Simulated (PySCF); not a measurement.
Species: C4H7ClSi.
SMILES with atom numbers: `[SiH3:1][C@@H:2]1[CH:3]=[C:4]([Cl:5])[CH2:6]1` (hydrogens: H7, H8, H9 on Si1; H10 on C2; H11 on C3; H12, H13 on C6)

Method: PySCF 2.14.0, PBE0-D3(BJ)/def2-SVP geometry optimisation, gas phase; density fitting, grid level 1; the optimiser is geomeTRIC in internal coordinates, started from a GFN2-xTB structure with every atom displaced at random (about 0.01 Å).

Step 0: E = -24639.0199 eV
```
atom  x, y, z in Å  |  force x, y, z in eV/Å
Si1    -1.8321    0.0890    0.2517    0.323   0.983   0.322
C2      0.0071    0.2092    0.6177    0.260   0.115   0.043
C3      0.7913    1.0797   -0.3241    0.983  -1.005  -0.306
C4      1.5545    0.0530   -0.7859   -1.555   0.399   0.886
Cl5     2.7410   -0.1370   -1.9696    0.369   0.006  -0.281
C6      0.8648   -0.9700    0.0938    0.530  -0.112  -0.197
H7     -2.4198   -0.9335    1.0954   -0.462  -0.664   0.431
H8     -2.0235   -0.2025   -1.1689   -0.114  -0.177  -0.565
H9     -2.4550    1.4143    0.5862   -0.060  -0.114  -0.076
H10     0.1988    0.4330    1.6813   -0.145  -0.001   0.064
H11     0.7809    2.1298   -0.5171   -0.081   0.918  -0.234
H12     1.5275   -1.4327    0.8424   -0.118  -0.098   0.025
H13     0.2932   -1.7416   -0.4377    0.068  -0.248  -0.110
```

Step 1: E = -24639.0703 eV
```
atom  x, y, z in Å  |  force x, y, z in eV/Å
Si1    -1.8003    0.1235    0.2588   -0.023  -0.128  -0.097
C2      0.0409    0.2194    0.6801   -0.027   0.089   0.142
C3      0.8459    1.0958   -0.2629   -0.707   0.414  -0.092
C4      1.4269    0.0387   -0.8296    1.048  -0.108  -0.074
Cl5     2.6085   -0.1121   -2.0712   -0.237  -0.068   0.058
C6      0.8625   -0.9823    0.1042   -0.222  -0.274  -0.174
H7     -2.4967   -0.9374    1.0563    0.040   0.048   0.024
H8     -1.8791   -0.2423   -1.1911   -0.065   0.032   0.026
H9     -2.4953    1.4266    0.4836    0.019   0.028   0.017
H10     0.2015    0.4069    1.7554    0.047  -0.013   0.030
H11     0.8326    2.1701   -0.4732    0.102  -0.124   0.087
H12     1.5870   -1.4061    0.8164    0.012   0.018  -0.011
H13     0.2944   -1.8098   -0.3613    0.015   0.085   0.065
```

Step 2: E = -24639.1028 eV
```
atom  x, y, z in Å  |  force x, y, z in eV/Å
Si1    -1.8118    0.1186    0.2649   -0.006  -0.037  -0.001
C2      0.0351    0.2202    0.6673   -0.064  -0.063  -0.231
C3      0.8249    1.0978   -0.2854   -0.042   0.088  -0.115
C4      1.4835    0.0541   -0.8129    0.072  -0.125   0.143
Cl5     2.6804   -0.1408   -2.0259   -0.178   0.088   0.061
C6      0.8627   -0.9779    0.0832    0.125  -0.003   0.118
H7     -2.4872   -0.9331    1.0881    0.008   0.010   0.019
H8     -1.9400   -0.2428   -1.1809   -0.026   0.014   0.009
H9     -2.4921    1.4272    0.5092    0.008   0.010   0.005
H10     0.2017    0.4050    1.7433    0.055   0.012  -0.032
H11     0.8058    2.1691   -0.4910    0.063   0.019   0.035
H12     1.5693   -1.4140    0.8056   -0.025  -0.069   0.035
H13     0.2966   -1.7923   -0.4003    0.011   0.056  -0.047
```

**Question.** Estimate the geometry and energy of step 3. (The exact step hangs on the optimiser's Hessian estimate; all steps are aligned on step 2, rigid shifts and turns removed.)

**Answer.** E = -24639.1119 eV, largest force 0.269 eV/Å
```
atom  x, y, z in Å  |  force x, y, z in eV/Å
Si1    -1.8176    0.1147    0.2612    0.004   0.008   0.063
C2      0.0332    0.2160    0.6504   -0.155  -0.035  -0.103
C3      0.8235    1.0999   -0.2964    0.076  -0.255   0.034
C4      1.5009    0.0511   -0.7934   -0.075   0.138  -0.025
Cl5     2.6864   -0.1122   -2.0129    0.032  -0.025  -0.050
C6      0.8676   -0.9867    0.0849    0.146   0.159   0.137
H7     -2.4826   -0.9242    1.1077   -0.005  -0.006   0.008
H8     -1.9810   -0.2503   -1.1791   -0.001  -0.001  -0.004
H9     -2.4828    1.4306    0.5116    0.004  -0.001  -0.002
H10     0.2016    0.4051    1.7249    0.010   0.018   0.003
H11     0.8154    2.1711   -0.4993    0.017   0.012   0.001
H12     1.5578   -1.4313    0.8195   -0.047  -0.035   0.013
H13     0.3064   -1.7930   -0.4137   -0.006   0.023  -0.075
```

The energy changes by -0.0092 eV. The first-order estimate −F·Δx gives -0.0187 eV and the mean of the old and new forces, exact on a quadratic surface, -0.0092 eV. The step makes an angle of 59° with the force vector and moves no atom by more than 0.042 Å.

The cost below is that of the whole optimisation. The run took 59 s on one thread of an Arm Neoverse V1 (shared host), and the process peaked at 0.55 GiB of memory.
